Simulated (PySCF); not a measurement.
Geometry (Å), atoms numbered from 1 in this order:
```xyz
4

Ga    0.1453    0.2474   -0.0012
H     1.6988    0.1088    0.0137
H    -0.7202    1.5447   -0.0201
I    -1.1238   -1.9009    0.0077
```

Geometry: PBE0-D3(BJ)/def2-SVP; GIAO absolute shieldings from PySCF, gas phase, scalar relativity only through the core potential, averaged over equivalent atoms.

At PBE0/pcSseg-1 (pcSseg-2 on Ga, def2-TZVP on I) (123 basis functions, 7.7 s wall time on 1 thread of an x86-64 server CPU, shared host):
```tsv
atoms	σ (ppm)
Ga1	1165.6
H2/H3	24.38
```

**Question.** What do these become at B3LYP/pcSseg-1 (pcSseg-2 on Ga, def2-TZVP on I)?

**Answer.** 
```csv
atoms,"σ at B3LYP/pcSseg-1 (pcSseg-2 on Ga, def2-TZVP on I)",change
Ga1,1114.0,-51.6
H2/H3,24.39,+0.01
```

The largest change is at Ga1 (Ga bonded to I, 2 H). Cost: 123 basis functions, 6 s wall time on 1 thread of an x86-64 server CPU, shared host.

I is described by an effective core potential, so it has no shielding of its own here; spin–orbit effects on the atoms bonded to it, which can be large, are absent, and the values of these neighbours are rough. Relativistic effects, spin–orbit coupling among them, are left out; they matter for Ga and for the light atoms bonded to it.
